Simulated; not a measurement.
Zn4+, configuration [Ne] 3s1.5 3p6 3d8 4s0.5 (fractional occupations, a model configuration). All-electron calculation, Dirac Kohn-Sham, LDA (Slater exchange, Perdew-Wang correlation), spin-unpolarised, spherical densities, point nucleus; open shells fill j = l - 1/2 first. Program: a radial shooting solver on a logarithmic mesh with Libxc functionals.

X-ray form factor f0, the Fourier transform of the density (f0(0) = 26):

sin(theta)/lambda (1/angstrom),f0 (electrons)
0.05,25.779
0.1,25.142
0.15,24.159
0.2,22.924
0.25,21.533
0.3,20.067
0.4,17.154
0.5,14.516
0.6,12.304
0.8,9.215
1,7.480
1.25,6.279
1.5,5.458
2,4.046

The calculation behind this took 0.13 s of wall time on one thread (processor not recorded).
